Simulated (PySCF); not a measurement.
C₂H₇N₂, charge -1, singlet, geometry from GFN2-xTB (a state made from the parent by changing its charge) (in this run its highest filled SCF level lies above zero, so its values depend strongly on the basis, on diffuse functions most of all); CCSD(T)/STO-3G (PySCF).

The PySCF input:
```python
from pyscf import gto, scf, cc

mol = gto.M(
    atom='''
N     1.877070   -0.297817   -0.499735
C     0.764301   -0.217393    0.291070
C    -0.626770    0.088241   -0.416341
N    -1.734822    0.159882    0.543081
H     1.993302    0.608525   -0.992569
H     0.757062    0.610784    1.161908
H     0.632076   -1.172630    0.830951
H    -0.848648   -0.707914   -1.134506
H    -0.508440    1.029011   -0.982221
H    -1.369361    0.612816    1.381755
H    -2.476910    0.759864    0.182884
''',
    basis='sto-3g',
    charge=-1,
    spin=0,
    verbose=4,
)

mf = scf.RHF(mol)
mf.kernel()

mycc = cc.CCSD(mf)
mycc.level_shift = 0.2
mycc.kernel()
et = mycc.ccsd_t()
print('E(CCSD(T)) = %.10f' % (mycc.e_tot + et))
```

Question: What does PySCF print? Leave out banner, timings and long lists.

Answer: 
```
PySCF version 2.14.0

[INPUT] verbose = 4
[INPUT] num. atoms = 11
[INPUT] num. electrons = 34
[INPUT] charge = -1
[INPUT] spin (= nelec alpha-beta = 2S) = 0
[INPUT] symmetry False subgroup None
[INPUT] Mole.unit = angstrom
[INPUT] Symbol           X                Y                Z      unit          X                Y                Z       unit  Magmom
[INPUT]  1 N      1.877070000000  -0.297817000000  -0.499735000000 AA    3.547148216637  -0.562792565240  -0.944362284860 Bohr   0.0
[INPUT]  2 C      0.764301000000  -0.217393000000   0.291070000000 AA    1.444319566731  -0.410813231398   0.550042583077 Bohr   0.0
[INPUT]  3 C     -0.626770000000   0.088241000000  -0.416341000000 AA   -1.184423643094   0.166751322958  -0.786770464428 Bohr   0.0
[INPUT]  4 N     -1.734822000000   0.159882000000   0.543081000000 AA   -3.278338454870   0.302133192248   1.026274353455 Bohr   0.0
[INPUT]  5 H      1.993302000000   0.608525000000  -0.992569000000 AA    3.766794863548   1.149945589951  -1.875683569733 Bohr   0.0
[INPUT]  6 H      0.757062000000   0.610784000000   1.161908000000 AA    1.430639839315   1.154214481266   2.195687901941 Bohr   0.0
[INPUT]  7 H      0.632076000000  -1.172630000000   0.830951000000 AA    1.194450529911  -2.215949545449   1.570269812933 Bohr   0.0
[INPUT]  8 H     -0.848648000000  -0.707914000000  -1.134506000000 AA   -1.603712296160  -1.337763579745  -2.143905626676 Bohr   0.0
[INPUT]  9 H     -0.508440000000   1.029011000000  -0.982221000000 AA   -0.960812350774   1.944548969165  -1.856128683796 Bohr   0.0
[INPUT] 10 H     -1.369361000000   0.612816000000   1.381755000000 AA   -2.587717255661   1.158054404751   2.611138521248 Bohr   0.0
[INPUT] 11 H     -2.476910000000   0.759864000000   0.182884000000 AA   -4.680681535196   1.435934851917   0.345600672565 Bohr   0.0

nuclear repulsion = 123.160654942521
number of shells = 19
number of NR pGTOs = 81
number of NR cGTOs = 27
basis = sto-3g
ecp = {}

******** <class 'pyscf.scf.hf.RHF'> ********
method = RHF
initial guess = minao
damping factor = 0
level_shift factor = 0
DIIS = <class 'pyscf.scf.diis.CDIIS'>
diis_start_cycle = 1
diis_space = 8
diis_damp = 0
SCF conv_tol = 1e-09
SCF conv_tol_grad = None
SCF max_cycles = 50
direct_scf = True
direct_scf_tol = 1e-13
Set gradient conv threshold to 3.16228e-05
Initial guess from minao.
init E= -186.640777227663
  HOMO = -0.131660454016272  LUMO = 0.448162562621581  gap/eV = 15.77779
cycle= 1 E= -185.951184837242  delta_E= 0.69  |g|= 0.584  |ddm|= 4.03
  HOMO = 0.282642361133617  LUMO = 0.78078126138291  gap/eV = 13.55505
cycle= 2 E= -186.068952556342  delta_E= -0.118  |g|= 0.133  |ddm|= 1.03
  HOMO = 0.138483896182109  LUMO = 0.787958802071442  gap/eV = 17.67311
cycle= 3 E= -186.075564362078  delta_E= -0.00661  |g|= 0.0335  |ddm|= 0.252
  HOMO = 0.131384161319873  LUMO = 0.785613846821811  gap/eV = 17.80250
cycle= 4 E= -186.07611194125  delta_E= -0.000548  |g|= 0.00895  |ddm|= 0.0656
  HOMO = 0.132647753363176  LUMO = 0.787888900948715  gap/eV = 17.83002
cycle= 5 E= -186.076168581846  delta_E= -5.66e-05  |g|= 0.0019  |ddm|= 0.0265
  HOMO = 0.13240186735947  LUMO = 0.787950256299105  gap/eV = 17.83838
cycle= 6 E= -186.076171312085  delta_E= -2.73e-06  |g|= 0.000324  |ddm|= 0.00658
  HOMO = 0.132324762841758  LUMO = 0.787929756744649  gap/eV = 17.83992
cycle= 7 E= -186.076171382241  delta_E= -7.02e-08  |g|= 9.52e-05  |ddm|= 0.000925
  HOMO = 0.132313635531273  LUMO = 0.787931322482777  gap/eV = 17.84027
cycle= 8 E= -186.076171389704  delta_E= -7.46e-09  |g|= 1.81e-05  |ddm|= 0.00036
  HOMO = 0.132315862971816  LUMO = 0.787929251334968  gap/eV = 17.84015
cycle= 9 E= -186.076171389978  delta_E= -2.75e-10  |g|= 2.28e-06  |ddm|= 7.7e-05
  HOMO = 0.132315450496665  LUMO = 0.787929102236919  gap/eV = 17.84016
Extra cycle  E= -186.076171389982  delta_E= -3.13e-12  |g|= 8.61e-07  |ddm|= 5.41e-06
converged SCF energy = -186.076171389982

******** <class 'pyscf.cc.ccsd.CCSD'> ********
CC2 = 0
CCSD nocc = 17, nmo = 27
max_cycle = 50
direct = 0
conv_tol = 1e-07
conv_tol_normt = 1e-05
diis_space = 6
diis_start_cycle = 0
diis_start_energy_diff = 1e+09
Init t2, MP2 energy = -186.264684675431  E_corr(MP2) -0.188513285449525
Init E_corr(CCSD) = -0.188513285449863
cycle = 1  E_corr(CCSD) = -0.221689174898395  dE = -0.0331758894  norm(t1,t2) = 0.0508582
cycle = 2  E_corr(CCSD) = -0.235685650836185  dE = -0.0139964759  norm(t1,t2) = 0.0220252
cycle = 3  E_corr(CCSD) = -0.24705121557736  dE = -0.0113655647  norm(t1,t2) = 0.0112247
cycle = 4  E_corr(CCSD) = -0.247064694970151  dE = -1.34793928e-05  norm(t1,t2) = 0.00243712
cycle = 5  E_corr(CCSD) = -0.246992813271689  dE = 7.18816985e-05  norm(t1,t2) = 0.000889286
cycle = 6  E_corr(CCSD) = -0.246996622933832  dE = -3.80966214e-06  norm(t1,t2) = 0.00030414
cycle = 7  E_corr(CCSD) = -0.246985131641868  dE = 1.1491292e-05  norm(t1,t2) = 0.000100775
cycle = 8  E_corr(CCSD) = -0.246983593237348  dE = 1.53840452e-06  norm(t1,t2) = 4.13126e-05
cycle = 9  E_corr(CCSD) = -0.246982683257375  dE = 9.09979973e-07  norm(t1,t2) = 1.3089e-05
cycle = 10  E_corr(CCSD) = -0.246982776432424  dE = -9.31750493e-08  norm(t1,t2) = 4.43449e-06
CCSD converged
E(CCSD) = -186.323154166414  E_corr = -0.2469827764324241
CCSD(T) correction = -0.00311121238598683
E(CCSD(T)) = -186.3262653788
```
